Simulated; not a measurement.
Q: Coulomb parameter of the 4f shell of the thulium ion Tm3+ in the model configuration [Xe] 4f11 6s1, as a second difference U = [E(n + 0.5) + E(n - 0.5) - 2 E(n)] / (0.5)^2 with all orbitals relaxed. "Bare": the charge of the atom changes with n. "Screened": the 6s shell takes up the change at fixed total charge, which measures U(4f,4f) + U(6s,6s) - 2 U(4f,6s). All-electron calculation, scalar-relativistic Kohn-Sham, PBE, spin-unpolarised, spherical densities, point nucleus. Program: a radial shooting solver on a logarithmic mesh with Libxc functionals. Estimate both.

A: U(bare) = 21.189 eV, U(screened by 6s) = 9.057 eV, against the Slater integral F0(4f,4f) = 35.353 eV with frozen orbitals.

Cost: 5 timed runs behind this needed 0.12 to 0.13 s of wall time each (median 0.12 s), on one thread (processor not recorded).
